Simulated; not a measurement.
Consider the cleavage of the Si–B bond: `CB[SiH2]C` + `BS` → `BS[SiH2]C` + `BC`.

Gas-phase electronic energies from the program, PBE0-D4/def2-TZVP geometries. CBS: MP2 limit from def2 TZ/QZ plus the TZ coupled-cluster correction, frozen cores. This one scheme is used for every species. DFT in def2-TZVPP. Each species was taken in one conformer, which may not be the lowest.

| level | ΔE (kJ/mol) | difference from CCSD(T)/CBS |
| --- | --- | --- |
| PBE-D4 | -64.6 | 11.5 |
| r2SCAN-D4 | -72.5 | 3.6 |
| ωB97X-V | -72.7 | 3.4 |
| ωB97M-V | -76.5 | -0.4 |
| B2PLYP | -75.6 | 0.5 |
| PBE | -63.3 | 12.8 |
| r2SCAN | -72.4 | 3.7 |
| HF/def2-TZVPP | -82.2 | -6.1 |
| MP2/def2-TZVPP | -84.0 | -7.9 |
| SCS-MP2/def2-TZVPP | -81.4 | -5.3 |
| CCSD(T)/def2-TZVPP | -72.4 | 3.7 |
| HF/def2-QZVPP | -82.8 | -6.7 |
| MP2/def2-QZVPP | -86.4 | -10.3 |
| SCS-MP2/def2-QZVPP | -83.8 | -7.7 |
| HF/CBS(def2) | -82.9 | -6.8 |
| MP2/CBS(def2) | -87.7 | -11.6 |
| CCSD(T)/CBS | -76.1 | 0 |

Largest T1 diagnostic among the species: 0.015.

From PBE to PBE0 (25 % exact exchange), in def2-TZVPP and without D4, ΔE moves by −5.3 kJ/mol.

CCSD(T)/CBS has its own doubt, a few kJ/mol and more with outer-core shells, so smaller differences from it don't rank the levels.

Wall-clock times of runs on species here (5 to 13 atoms): PBE0-D4/def2-TZVPP single point (4 runs), 0.55 to 3.4 s each; CCSD(T)/def2-TZVPP single point (4 runs), 1.5 s to 3.9 min each. They ran on 2 to 4 threads of various AMD EPYC, Arm Neoverse and Intel Xeon processors (where recorded). Some hosts were shared, so the times are rough. The program was a development build.
